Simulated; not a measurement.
`O/C([SiH3])=C\Cl` + `C[Si](C)(Cl)Cl` → `C[Si]([SiH3])(Cl)Cl` + `C/C(O)=C/Cl`  (formal exchange of groups at the Si–C bond)

Computed with an electronic-structure code on PBE0-D4/def2-TZVP structures; ΔE is electronic, products minus reactants. CBS: MP2 limit from def2 TZ/QZ plus the TZ coupled-cluster correction, frozen cores. Double bonds are as drawn, so ΔE can hold a change between cis and trans. Each species was taken in one conformer, which may not be the lowest.

`O/C([SiH3])=C\Cl`:

Cartesian coordinates in Å:
```
O -0.872 0.638 1.323
C -0.332 0.045 0.238
Si 1.453 0.491 -0.125
C -0.993 -0.808 -0.547
Cl -2.639 -1.224 -0.218
H -1.789 0.338 1.415
H 1.856 -0.257 -1.341
H 2.312 0.108 1.024
H 1.571 1.953 -0.355
H -0.565 -1.284 -1.414
```

`C[Si](C)(Cl)Cl`:

```xyz
11

C    -1.095   -0.118   -1.164
Si    0.508   -0.251   -0.250
C     0.469    0.428    1.471
Cl    1.052   -2.235   -0.161
Cl    1.958    0.746   -1.317
H    -1.395    0.929   -1.252
H    -0.999   -0.536   -2.167
H    -1.879   -0.665   -0.634
H     0.211    1.489    1.453
H     1.444    0.317    1.949
H    -0.274   -0.104    2.071
```

`C[Si]([SiH3])(Cl)Cl`:

Cartesian coordinates in Å:
```
C -0.709 0.930 -1.328
Si 0.643 0.258 -0.252
Si -0.042 -1.135 1.495
Cl 1.952 -0.807 -1.434
Cl 1.672 1.843 0.571
H -1.257 0.111 -1.801
H -1.406 1.523 -0.732
H -0.287 1.565 -2.109
H -0.959 -0.388 2.396
H 1.151 -1.587 2.255
H -0.758 -2.314 0.938
```

`C/C(O)=C/Cl`:

```xyz
10

C     0.373    0.949   -0.871
C    -0.052   -0.225   -0.068
O    -0.254   -1.328   -0.811
C    -0.216   -0.185    1.255
Cl   -0.714   -1.593    2.125
H    -0.384    1.183   -1.623
H     1.304    0.724   -1.399
H     0.526    1.822   -0.238
H    -0.526   -2.045   -0.221
H    -0.056    0.698    1.852
```

| species | HF/def2-QZVPP energy (Eh) |
| --- | --- |
| `O/C([SiH3])=C\Cl` | -902.02724 |
| `C[Si](C)(Cl)Cl` | -1287.41154 |
| `C[Si]([SiH3])(Cl)Cl` | -1538.45572 |
| `C/C(O)=C/Cl` | -650.97130 |

Question: Work out ΔE.

Answer: ΔE = (-1538.45572) + (-650.97130) − (-902.02724) − (-1287.41154) = 0.01176 Eh = +30.9 kJ/mol. CCSD(T)/CBS gives +31.7 kJ/mol.

Largest T1 diagnostic among the species: 0.013.

Wall times of runs on species here (10 to 11 atoms): PBE0-D4/def2-TZVP relaxation (4 runs), 13 to 33 s each; MP2/def2-QZVPP single point (4 runs), 9 to 29 s each; PBE0-D4/def2-TZVP vibrational analysis (3 runs), 89 s to 3.4 min each. They ran on 4 threads of various AMD EPYC, Arm Neoverse and Intel Xeon processors (where recorded). Some hosts were shared, so the times are rough. The program was a development build.
